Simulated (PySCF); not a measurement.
Isomers of C5H6. All species are isolated molecules in the gas phase. One relaxed conformer stands for each flexible species; it need not be the lowest. Strings in code marks are SMILES.

Level of theory: PBE-D3(BJ)/def2-TZVP // B3LYP-D3(BJ)/def2-TZVP (PySCF 2.14.0). All candidates: neutral, multiplicity 1. 

- dipole moment: 0.80 D
- LUMO: -2.18 eV
- HOMO–LUMO gap: 3.55 eV

**Question.** Which member has these values?
(A) `C=C1C=CC1`
(B) `C=C=C=CC`
(C) `CC1=CC=C1`
(D) `C#CC(=C)C`

**Answer.** B, `C=C=C=CC`. The others give `CC1=CC=C1`: 0.56 D, -2.31 eV, 2.01 eV; `C=C1C=CC1`: 0.51 D, -1.60 eV, 4.11 eV; `C#CC(=C)C`: 0.55 D, -1.70 eV, 4.27 eV
